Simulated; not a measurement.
Results of a calculation; reference values are marked as such.
S2+, configuration [Ne] 3s2 3p2. Level of theory: non-relativistic Kohn-Sham, RPBE, spin-unpolarised, spherical densities, point nucleus (a radial shooting solver on a logarithmic mesh with Libxc functionals).

Local quantities along the radius. ELF = 1/(1 + alpha^2) is the electron localisation function; alpha = (tau - tau_W)/tau_unif compares the Pauli kinetic energy density with that of the uniform gas.

```
   r/bohr * ELF (the largest magnitude, 1, reaches the edge; | marks zero)
 0.006042 |                                                      *
 0.007868 |                                                      *
  0.01024 |                                                      *
  0.01334 |                                                      *
  0.01737 |                                                      *
  0.02262 |                                                      *
  0.02945 |                                                      *
  0.03804 |                                                      *
  0.04954 |                                                      *
  0.06451 |                                                     *
  0.08399 |                                                 *
   0.1094 |                                 *
   0.1424 |              *
   0.1854 |             *
   0.2415 |                            *
   0.3144 |                                          *
   0.4062 |                                               *
   0.5289 |                                            *
   0.6887 |                       *
   0.8967 |    *
    1.168 |                  *
     1.52 |                                             *
     1.98 |                                             *
    2.578 |                               *
    3.357 |        *
    4.336 |*
    5.646 *
```

On this mesh the ELF has minima near r = 0.16, 0.90 bohr, which separate the shells, and maxima near 0.41 (0.86), 1.7 (0.86).

Run time: the calculation behind this took 0.09 s (wall time) on one thread of Arm Neoverse N1. The host was shared with other jobs, which can slow a run.
